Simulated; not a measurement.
Reactions of `[NH2][GaH][O][SiH2]O`.

Gas-phase electronic energies from the program, PBE0-D4/def2-TZVP geometries. CCSD(T)/CBS is the MP2 limit (def2-TZVPP, def2-QZVPP) plus CCSD(T) − MP2 in def2-TZVPP, frozen cores. This one scheme is used for every species. DFT in def2-TZVPP. For Ga, Ge outer-core shells are correlated without core-valence functions, which leaves a few kJ/mol of doubt a bond. Scalar relativity is left out up to krypton. One conformer a species, not always the lowest.

```csv
reaction,PBE-D4 (kJ/mol),CCSD/CBS(def2) (kJ/mol),HF/CBS(def2) (kJ/mol)
`[NH2][GaH][O][SiH2]O` + `[OH][GeH2][OH]` → `O[SiH2][O][GeH2][OH]` + `[NH2][GaH][OH]`,8,4,1
`[NH2][GaH][O][SiH2]O` + `BN` → `BN[SiH2]O` + `[NH2][GaH][OH]`,75,77,83
`[NH2][GaH][O][SiH2]O` + `O[Si](F)(Cl)Cl` → `O[SiH2]O[Si](F)(Cl)Cl` + `[NH2][GaH][OH]`,6,3,-1
`[NH2][GaH][O][SiH2]O` + `CC(O)F` → `CC(F)[O][GaH][NH2]` + `O[SiH2]O`,17,19,22
`[NH2][GaH][O][SiH2]O` + `[SiH3][SiH2]S` → `O[SiH2]S[SiH2][SiH3]` + `[NH2][GaH][OH]`,45,64,85
`[NH2][GaH][O][SiH2]O` + `N=C=O` → `O=C=N[SiH2]O` + `[NH2][GaH][OH]`,30,29,25
```

Problem. Give the CCSD(T)/CBS values in the same order. (Estimate.)

Solution. The program gave: 5, 77, 4, 18, 60, 31 kJ/mol.

Largest T1 diagnostic: 0.018, for `N=C=O`.

Wall-clock times of runs on species here: PBE0-D4/def2-TZVP vibrational analysis (11 runs), 9 s to 3.9 min each. They ran on 2 to 4 threads of various AMD EPYC, Arm Neoverse and Intel Xeon processors (where recorded), plus one NVIDIA H100 GPU for one of the runs. Some shared hosts and GPUs; development build.
